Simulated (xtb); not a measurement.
Intended: dimethyl selenide (C₂H₆Se), singlet, geometry from GFN2-xTB, atoms displaced at random by about 0.06 Å a coordinate, GFN2-xTB (xtb 6.7.1).

Input for xtb:
```
$ xtb mol.xyz --gfn 2 --chrg 0 --uhf 0 --hess --json

# file mol.xyz
9

C      1.33780581    -0.41557855     0.79631854
Se     0.07011061     0.15416424    -0.33818896
C     -1.51655985    -0.26888869     0.66820019
H      1.34905117    -1.38608350     1.09857676
H      2.23049748    -0.18235392     0.33507165
H      1.37520693     0.28329781     1.65650029
H     -1.39984738    -1.40921090     0.94005732
H     -2.41324654    -0.03784841     0.26561936
H     -1.42948038     0.45607366     1.58114637
```

The log (banner, timings and long lists left out):

```
   ID    Z sym.   atoms
    1    6 C      1, 3
    2   34 Se     2
    3    1 H      4-9

           -------------------------------------------------
          |                Calculation Setup                |
           -------------------------------------------------

           -------------------------------------------------
          |                 G F N 2 - x T B                 |
           -------------------------------------------------

          ...................................................
          :                      SETUP                      :
          :.................................................:
          :  # basis functions                  24          :
          :  # atomic orbitals                  23          :
          :  # shells                           13          :
          :  # electrons                        20          :
          :  max. iterations                   250          :
          :  Hamiltonian                  GFN2-xTB          :
          :  restarted?                      false          :
          :  GBSA solvation                  false          :
          :  PC potential                    false          :
          :  electronic temp.          300.0000000     K    :
          :  accuracy                    1.0000000          :
          :  -> integral cutoff          0.2500000E+02      :
          :  -> integral neglect         0.1000000E-07      :
          :  -> SCF convergence          0.1000000E-05 Eh   :
          :  -> wf. convergence          0.1000000E-03 e    :
          :  Broyden damping             0.4000000          :
          :  net charge                          0          :
          :  unpaired electrons                  0          :
          ...................................................

 iter      E             dE          RMSdq      gap      omega  full diag
   1    -10.5720092 -0.105720E+02  0.522E+00    5.41       0.0  T
   2    -10.6039607 -0.319515E-01  0.377E+00    4.93       1.0  T
   3    -10.6048035 -0.842781E-03  0.151E+00    4.92       1.0  T
   4    -10.6051206 -0.317109E-03  0.365E-01    4.82       1.0  T
   5    -10.6051771 -0.565231E-04  0.251E-01    4.83       1.0  T
   6    -10.6051894 -0.122823E-04  0.430E-02    4.82       1.0  T
   7    -10.6051897 -0.324344E-06  0.131E-02    4.82       2.6  T
   8    -10.6051898 -0.710255E-07  0.572E-03    4.82       5.8  T
   9    -10.6051898 -0.113358E-07  0.110E-03    4.82      30.2  T
[...]
         :: total energy             -10.465042776622 Eh    ::
[...]
   ------------------------------------------------------------------------
   ------------------------------------------------------------------------

   temp. (K)  partition function   enthalpy   heat capacity  entropy
                                   cal/mol     cal/K/mol   cal/K/mol   J/K/mol
 298.15  VIB   1.27                  466.953      5.612      2.036
         ROT  0.407E+05              888.752      2.981     24.076
         INT  0.516E+05             1355.705      8.593     26.111
         TR   0.110E+28             1481.254      4.968     39.958
         TOT                        2836.9589    13.5614    66.0688   276.4319

       T/K    H(0)-H(T)+PV         H(T)/Eh          T*S/Eh         G(T)/Eh
   ------------------------------------------------------------------------
    298.15    0.452098E-02    0.755395E-01    0.313914E-01    0.441480E-01
   ------------------------------------------------------------------------

         :::::::::::::::::::::::::::::::::::::::::::::::::::::
         ::                  THERMODYNAMIC                  ::
         :::::::::::::::::::::::::::::::::::::::::::::::::::::
         :: total free energy         -10.420894728593 Eh   ::
         ::.................................................::
         :: total energy              -10.465042776777 Eh   ::
         :: zero point energy           0.071018486699 Eh   ::
         :: G(RRHO) w/o ZPVE           -0.026870438515 Eh   ::
         :: G(RRHO) contrib.            0.044148048184 Eh   ::
         :::::::::::::::::::::::::::::::::::::::::::::::::::::
imag cut-off (cm-1) :    5.00
 found            3  significant imaginary frequencies
 writing imag mode distorted coords to xtbhess.xyz
 for further optimization.

           -------------------------------------------------
          | TOTAL ENERGY              -10.465042776777 Eh   |
          | TOTAL ENTHALPY            -10.389503308272 Eh   |
          | TOTAL FREE ENERGY         -10.420894728593 Eh   |
          | GRADIENT NORM               0.175870799436 Eh/α |
          | HOMO-LUMO GAP               4.816860004937 eV   |
           -------------------------------------------------
########################################################################
[WARNING] Runtime exception occurred
-1- hessian_numhess: Hessian on incompletely optimized geometry!
########################################################################

normal termination of xtb
```

Problem. What went wrong, and how is it mended?

Solution. --hess was run on a geometry that wasn't optimised. The run ends without an error, but with the wrong result: -10.46504 Eh against -10.49858 Eh for the correct input (21.04 kcal/mol). Signs: gap 4.82 eV in place of 4.18 eV; gradient norm 0.176 Eh/bohr in place of 0.001 Eh/bohr. Mend: use --ohess.
```diff
-$ xtb mol.xyz --gfn 2 --chrg 0 --uhf 0 --hess --json
+$ xtb mol.xyz --gfn 2 --chrg 0 --uhf 0 --ohess --json
```
